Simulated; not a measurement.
Program: an electronic-structure code.

input.yaml

```yaml
crystal:
  periodic: [false, false, false]
  atoms:
    - { symbol: Al, position_ang: [-0.13754, -0.002646, -0.260015] }
    - { symbol: O, position_ang: [-0.765957, -0.22195, 1.298563] }
    - { symbol: Si, position_ang: [-1.384297, -0.459551, 2.891112] }
    - { symbol: H, position_ang: [-2.569372, -1.39304, 2.827952] }
    - { symbol: H, position_ang: [-0.306059, -1.064022, 3.758499] }
    - { symbol: H, position_ang: [-1.809236, 0.874833, 3.45518] }
    - { symbol: Cl, position_ang: [2.029396, 0.116631, -0.602436] }
    - { symbol: Cl, position_ang: [-1.459935, 0.169044, -2.005855] }
basis:
  gaussian: { orbitals: "6-31G" }
hamiltonian:
  xc: blyp
md:
  timestep: 0.5
  n_steps: 25
  ensemble: nvt_langevin
  initial_velocities: maxwell_boltzmann
  seed: 674090
```

Run as:

```bash
$ dft run input.yaml --threads 1 --pin off --max-ram 2048MiB --backend cpu --events-out ev --progress --plain --runs-dir out
```

Task: What happens when this is run?

Result: The input was rejected before any iteration.

```
Error: invalid value for `md.temperature`: is required — the nvt_* ensembles, npt_langevin and the maxwell_boltzmann velocity draw need a target temperature in K
```

Timing: the BLYP/6-31G dynamics run behind this (8 atoms in its input) lasted 0.03 s of wall time on one thread of Intel Xeon Platinum 8259CL (Skylake/Cascade Lake). The host was shared, so the time is rough. The program was a development build.
